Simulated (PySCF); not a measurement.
SeHF, SMILES [SeH]F. Atoms are numbered in the order given.

```xyz
3

Se     0.0456    -0.3585     0.0000
H     -1.4236    -0.5179     0.0000
F     -0.0142     1.4118     0.0000
```
Charge 0, spin multiplicity 1.

Geometry: B3LYP-D3(BJ)/def2-TZVP.

Method: B3LYP/def2-TZVPD (PySCF).

ESP charges are fitted to the potential on shells at 1.4 to 2.0 van der Waals radii. Atomic charges (e):

```json
[
 {"atom": "Se1", "IAO": "0.42", "meta-Löwdin": "0.39", "ESP fit": "0.07"},
 {"atom": "H2", "IAO": "0.05", "meta-Löwdin": "0.06", "ESP fit": "0.11"},
 {"atom": "F3", "IAO": "-0.48", "meta-Löwdin": "-0.45", "ESP fit": "-0.19"}
]
```
